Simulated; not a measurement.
Gas-phase electronic energies from the program, PBE0-D4/def2-TZVP geometries. CCSD(T)/CBS is the MP2 limit (def2-TZVPP, def2-QZVPP) plus CCSD(T) − MP2 in def2-TZVPP, frozen cores. Each species was taken in one conformer, which may not be the lowest.

Reaction (redistribution): `[CH3][Al]([NH2])[Cl]` + `[CH3][Al-]1([OH])[O]C=CC=[O+]1` → `[CH3][Al-]1([Cl])[O]C=CC=[O+]1` + `[CH3][Al]([NH2])[OH]`

`[CH3][Al]([NH2])[Cl]`:

Cartesian coordinates in Å:
```
C -0.496 0.338 -1.387
Al -0.276 -0.374 0.401
N 1.082 0.017 1.450
Cl -1.703 -1.698 1.209
H -0.530 -0.469 -2.125
H 0.316 1.015 -1.662
H -1.438 0.886 -1.474
H 1.207 -0.347 2.381
H 1.840 0.632 1.206
```

`[CH3][Al-]1([OH])[O]C=CC=[O+]1`:

Z-matrix (Å, degrees):
```
C
Al 1 1.945
H 1 1.095 2 111.7
H 1 1.094 2 112.0 3 -120.1
H 1 1.095 2 111.7 3 119.8
O 2 1.843 1 111.6 3 67.4
O 2 1.709 1 123.0 3 -60.5
O 2 1.843 1 111.6 3 171.6
C 6 1.265 2 125.9 1 125.9
H 7 0.954 2 123.4 1 -0.4
C 8 1.265 2 125.9 1 -125.9
C 9 1.390 6 125.7 2 -6.5
H 9 1.095 6 115.8 2 174.2
H 11 1.095 8 115.8 2 -174.2
H 12 1.080 9 119.3 6 -179.8
```

`[CH3][Al-]1([Cl])[O]C=CC=[O+]1`:

Z-matrix (Å, degrees):
```
C
Al 1 1.934
H 1 1.094 2 112.1
H 1 1.094 2 111.2 3 -120.4
H 1 1.094 2 111.2 3 120.4
O 2 1.835 1 112.9 3 53.3
Cl 2 2.122 1 120.0 3 -179.9
O 2 1.835 1 112.9 3 -53.1
C 6 1.267 2 125.3 1 -130.3
C 8 1.267 2 125.3 1 130.3
C 9 1.389 6 125.7 2 7.5
H 9 1.094 6 115.7 2 -173.5
H 10 1.094 8 115.7 2 173.5
H 11 1.080 9 119.2 6 179.9
```

`[CH3][Al]([NH2])[OH]`:

Cartesian coordinates in Å:
```
C 1.429 -0.074 0.832
Al -0.344 -0.163 0.049
N -0.760 0.733 -1.421
O -1.512 -1.132 0.817
H 1.853 -1.075 0.954
H 1.394 0.376 1.828
H 2.123 0.513 0.226
H -0.114 1.320 -1.921
H -1.656 0.740 -1.881
H -2.412 -1.238 0.519
```

```csv
species,CCSD(T)/def2-SVP energy (Eh)
`[CH3][Al]([NH2])[Cl]`,-797.04912
`[CH3][Al-]1([OH])[O]C=CC=[O+]1`,-623.06407
`[CH3][Al-]1([Cl])[O]C=CC=[O+]1`,-1007.00503
`[CH3][Al]([NH2])[OH]`,-413.10824
```

(1) Work out ΔE.

(2) What do rigid-rotor, harmonic-oscillator terms from PBE0-D4/def2-TZVP frequencies (298.15 K, 1 bar) make of the CCSD(T)/CBS value? (Best estimate.)

Largest T1 diagnostic among the species: 0.017.

Answers

(1) ΔE = (-1007.00503) + (-413.10824) − (-797.04912) − (-623.06407) = -0.00008 Eh = -0.2 kJ/mol. CCSD(T)/CBS gives -4.6 kJ/mol.

(2) The calculation gave: ΔZPE = +0.5 kJ/mol, ΔH = -4.4 kJ/mol, ΔS = 0 J/(mol·K), ΔG = -4.4 kJ/mol. Modes under 50 cm⁻¹ make the entropy rough.

Leaving LDA and LC-ωPBE aside and taking each functional with its dispersion term where it has one, the values, not all of them listed here, spread over 2.3 kJ/mol, from BHLYP-D4 to PBE-D4. At CCSD(T), def2-SVP lies +4.4 kJ/mol from the extrapolated value and def2-TZVPP +1.0 kJ/mol.

Wall times of runs on species here (9 to 15 atoms): PBE0-D4/def2-TZVPP single point (4 runs), 2.8 to 13 s each on 2 threads, plus one NVIDIA H100 GPU for 2 of the runs; PBE-D4/def2-TZVPP single point (4 runs), 2.7 to 14 s each on 2 threads, plus one NVIDIA H100 GPU for 2 of the runs; BHLYP-D4/def2-TZVPP single point (4 runs), 2.7 to 12 s each on 2 threads, plus one NVIDIA H100 GPU for 2 of the runs; MP2/def2-QZVPP single point (4 runs), 9.5 to 21 s each on 2 threads, plus one NVIDIA H100 GPU for 2 of the runs; PBE0-D4/def2-TZVP relaxation (4 runs), 21 to 50 s each on 2 threads, plus one NVIDIA H100 GPU for 2 of the runs; PBE0-D4/def2-TZVP vibrational analysis (4 runs), 2 to 3.4 min each on 2 threads, plus one NVIDIA H100 GPU for 2 of the runs. The processor was AMD EPYC 7R13 (where recorded). Some hosts and some GPUs were shared with other jobs. The program was a development build.
